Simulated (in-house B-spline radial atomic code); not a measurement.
Ionisation energies along the 11-electron series, configuration [Ne] 3s1, as differences of self-consistent energies. Dirac energy differences include first-order Breit, QED and recoil terms. NIST's values go from ground level to ground level; the uncertainty of those that are theory runs from under 0.1 % in few-electron ions to several per cent in heavy many-electron ones. Computed with a B-spline radial code for spherical atoms: Dirac-Hartree-Fock, average of the configuration, finite nuclei.

```csv
ion,configuration after,ionisation energy (eV),IE/(q+1)² (eV),-ε less Coulomb ΔSCF (eV),Breit and QED recoil part (eV),tabulated value (eV),computed minus tabulated (eV)
Ir66+,[He] 2s2 2p6,7850.7,1.7489,0.11957,-13.189,7850,1
Pt67+,[He] 2s2 2p6,8100.5,1.7518,0.12147,-13.855,8100,1
Au68+,[He] 2s2 2p6,?,?,?,?,?,?
Hg69+,[He] 2s2 2p6,8615.2,1.7582,0.12544,-15.264,8620,-5
Tl70+,[He] 2s2 2p6,?,?,?,?,?,?
Pb71+,[He] 2s2 2p6,9150.6,1.7652,0.12968,-16.786,9150,1
Bi72+,[He] 2s2 2p6,9426.2,1.7688,0.13191,-17.591,9430,-4
Po73+,[He] 2s2 2p6,?,?,?,?,?,?
At74+,[He] 2s2 2p6,9993.9,1.7767,0.1366,-19.296,9990,4
Rn75+,[He] 2s2 2p6,10286.0,1.7808,0.13906,-20.192,10290,-4
Fr76+,[He] 2s2 2p6,10584.1,1.7851,0.14162,-21.127,10590,-6
Ra77+,[He] 2s2 2p6,10887.9,1.7896,0.14427,-22.096,10890,-2
Ac78+,[He] 2s2 2p6,11197.9,1.7943,0.14702,-23.105,11200,-2
Th79+,[He] 2s2 2p6,11513.8,1.799,0.14986,-24.143,11510,4
Pa80+,[He] 2s2 2p6,11836.2,1.804,0.15282,-25.232,11840,-4
U81+,[He] 2s2 2p6,12164.6,1.8091,0.15587,-26.344,12160,5
Np82+,[He] 2s2 2p6,12500.1,1.8145,0.15908,-27.516,12500,0
Pu83+,[He] 2s2 2p6,12841.6,1.8199,0.16237,-28.71,12840,2
Am84+,[He] 2s2 2p6,13190.2,1.8256,0.16581,-29.96,13190,0
```

Problem. Fill in the row of Au68+.

Solution. ionisation energy (eV): 8355.4; IE/(q+1)² (eV): 1.755; -ε less Coulomb ΔSCF (eV): 0.12342; Breit and QED recoil part (eV): -14.546; tabulated value (eV): 8360; computed minus tabulated (eV): -5.

Problem. Fill in the row of Tl70+.

Solution. ionisation energy (eV): 8880.3; IE/(q+1)² (eV): 1.7616; -ε less Coulomb ΔSCF (eV): 0.12753; Breit and QED recoil part (eV): -16.011; tabulated value (eV): 8880; computed minus tabulated (eV): 0.

Problem. Fill in the row of Po73+.

Solution. ionisation energy (eV): 9707.3; IE/(q+1)² (eV): 1.7727; -ε less Coulomb ΔSCF (eV): 0.13421; Breit and QED recoil part (eV): -18.427; tabulated value (eV): 9710; computed minus tabulated (eV): -3.

Run times: 38 timed runs behind this needed 0.16 to 0.74 s of wall time each (median 0.41 s), on one thread (processor not recorded).
